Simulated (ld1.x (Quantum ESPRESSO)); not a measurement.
**Pseudopotential generation for Cu (Z = 29): PAW, PBEsol, scalar-relativistic.**

ld1.x (Quantum ESPRESSO) 7.5 input, shortened:

```
&input
   title='Cu', zed=29., rel=1, dft='PBESOL', iswitch=3,
   config='[Ar] 3d10 4s0 4p1'
 /
 &inputp
   pseudotype=3, lpaw=.true., tm=.true., lloc=-2, rcloc=1.70,
   nlcc=.false.,
   which_augfun='PSQ', rmatch_augfun=0.25
 /
6
4S  1  0   0.00   0.00  1.95  2.40  0.0
4S  1  0   0.00   3.15  1.95  2.40  0.0
3P  2  1   6.00   0.00  0.30  0.35  0.0
4P  3  1   1.00   0.00  0.30  0.35  0.0
3D  3  2  10.00   0.00  0.70  0.95  0.0
3D  3  2   0.00   4.75  0.70  0.95  0.0
 &test
   configts(1)='3p6 3d10 4s0 4p1'
 /
```

**Question.** Does the generator finish with these settings?

**Answer.** No. ld1.x (Quantum ESPRESSO) 7.5 stopped with "new_paw_hamiltonian: negative rho": the spherical valence density built from the smooth waves and the augmentation charge turned negative at some radius.

The run behind this lasted 0.18 s of wall time on one thread (processor not recorded).
